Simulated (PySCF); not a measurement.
C₅H₅NO.
SMILES with atom numbers: `[CH:1]#[C:2]/[CH:3]=[CH:4]\[NH:5][CH:6]=[O:7]` (hydrogens: H8 on C1; H9 on C3; H10 on C4; H11 on N5; H12 on C6)

All values: PBE0/def2-SVPD (PySCF, non-relativistic), on one gas-phase PBE0-D3(BJ)/def2-SVP geometry that isn't relaxed in the solvent. The solvent is an IEF-PCM continuum (cavity from Bondi-type radii × 1.2). Only the electrostatic response of the medium enters.

Gas phase at PBE0/def2-SVPD: HOMO -6.72 eV, LUMO -1.40 eV, dipole 2.83 D.

Question: What does the continuum do to the energy, the frontier levels and the dipole at PBE0/def2-SVPD in methanol and acetonitrile?

Answer: 
| solvent | ε | E(solvent) − E(gas) (kcal/mol) | polarisation term (kcal/mol) | distortion of the solute (kcal/mol) | HOMO (eV) | LUMO (eV) | dipole (D) |
| --- | --- | --- | --- | --- | --- | --- | --- |
| methanol | 32.61 | -8.44 | -10.03 | 1.59 | -6.59 | -1.29 | 3.71 |
| acetonitrile | 35.69 | -8.47 | -10.09 | 1.62 | -6.59 | -1.29 | 3.72 |

The polarisation term is half the interaction of the solute with the surface charges that it induces; the rest is the cost of distorting the solute's density. The sum is the electrostatic part of solvation alone. From methanol to acetonitrile the lowering changes by a factor 1.00, Onsager's factor (ε − 1)/(2ε + 1) by 1.00 and ε itself by 1.1.

Question: Which radius a makes the point-dipole formula ΔE = −[(ε − 1)/(2ε + 1)]·μ²/a³ give the value in acetonitrile, with the gas-phase dipole?

Answer: μ = 1.115 au and |ΔE| = 0.01350 Eh give a = 1.87 Å; the farthest nucleus lies 3.82 Å from the centroid of the nuclei, so such a sphere wouldn't even hold the nuclei. The formula assumes a rigid point dipole at the centre of a sphere.

Question: How does the static polarisability (PBE0/def2-SVPD, frozen core, with the continuum's full static response) change?

Answer: 
```tsv
medium	isotropic (au)	principal values (au)	⟨r²⟩ of the electrons (bohr²)
gas	79.0	43.5, 70.2, 123.3	949.6
methanol	108.2	58.5, 94.4, 171.6	950.4
acetonitrile	108.3	58.6, 94.5, 171.8	950.4
```

The isotropic value in acetonitrile is 1.37 times the gas-phase one; no cavity-field correction is applied. ⟨r²⟩ is taken about the centre of nuclear charge.

Shape of the structure used: `[CH:1]#[C:2]/[CH:3]=[CH:4]\[NH:5][CH:6]=[O:7]`: C3–C4–N5–C6 -179°, C4–N5–C6–O7 0°.

Run times: 3 timed runs behind this (TDDFT PBE0/def2-SVPD; inputs of 12 atoms) took 18 to 22 s of wall time each, on one thread of Intel Xeon Platinum 8488C. The hosts were shared with other jobs, which can slow a run.
